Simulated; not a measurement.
## A saddle search, step by step

C3H11B, closed shell, revPBE-D4/def2-SVP. Settings; a guess of the unstable mode was typed too, and convergence needs a confirmed negative curvature besides the force tolerance:

```yaml
hamiltonian: {xc: {name: revPBE}, dispersion: d4}
saddle:
  f_tol: 0.1
  max_steps: 40
```

Start:

B1  (-0.037, 0.408, 0.019)
C2  (1.175, -0.685, 0.514)
C3  (-0.229, 0.323, -1.563)
C4  (-1.275, 0.120, 1.008)
H5  (1.020, 0.671, 0.472)
H6  (0.471, 1.528, 0.270)
H7  (0.671, -1.659, 0.198)
H8  (2.164, -0.623, -0.027)
H9  (1.315, -0.923, 1.543)
H10  (-0.964, 1.014, -1.942)
H11  (-0.409, -0.775, -1.914)
H12  (0.861, 0.525, -2.079)
H13  (-1.730, -0.988, 0.839)
H14  (-1.034, 0.137, 1.995)
H15  (-2.111, 0.763, 0.767)
(Å)

```tsv
step	energy less the last (meV)	largest force component (eV/Å)
1	956.8	3.879
2	206.1	1.193
3	32.7	0.673
4	14.5	0.434
5	4.1	0.102
6	2.6	0.102
7	1.5	0.035
8	0.5	0.023
9	0.0	0.014
```

Step 3, positions (Å) and forces (eV/Å):

```csv
atom,x,y,z,Fx,Fy,Fz
B1,-0.054,0.369,0.021,-0.673,-0.052,-0.277
C2,1.211,-0.739,0.505,0.297,-0.564,0.225
C3,-0.162,0.284,-1.581,-0.168,0.200,-0.190
C4,-1.315,0.102,0.989,0.087,-0.048,-0.270
H5,1.068,0.672,0.516,0.331,0.147,0.192
H6,0.426,1.544,0.307,0.028,0.206,0.035
H7,0.697,-1.641,0.103,0.088,0.133,0.151
H8,2.193,-0.688,-0.008,0.032,0.025,0.020
H9,1.358,-0.875,1.601,-0.005,0.007,-0.209
H10,-0.945,0.967,-1.976,0.015,0.006,0.050
H11,-0.457,-0.738,-1.912,0.066,-0.003,0.053
H12,0.778,0.551,-2.109,-0.007,-0.088,0.034
H13,-1.681,-0.929,0.794,-0.104,-0.009,0.046
H14,-1.074,0.164,2.066,0.013,0.041,0.128
H15,-2.155,0.796,0.781,-0.001,-0.002,0.012
```

Last step (9):

```tsv
atom	x (Å)	y (Å)	z (Å)
B1	-0.0679	0.3494	0.0096
C2	1.2520	-0.7569	0.5129
C3	-0.1765	0.3019	-1.5925
C4	-1.3321	0.0868	0.9652
H5	1.0600	0.6766	0.5467
H6	0.4186	1.5398	0.3293
H7	0.7245	-1.6768	0.1932
H8	2.2061	-0.7021	-0.0496
H9	1.4560	-0.8445	1.5993
H10	-0.9282	1.0266	-1.9699
H11	-0.5101	-0.7068	-1.9221
H12	0.7805	0.5152	-2.1137
H13	-1.7329	-0.9368	0.7949
H14	-1.1015	0.1705	2.0479
H15	-2.1593	0.7944	0.7472
```

The run took 83 s on 4 CPU threads of an Arm Neoverse V2 (shared host), with 0.62 GiB of host memory at its peak.
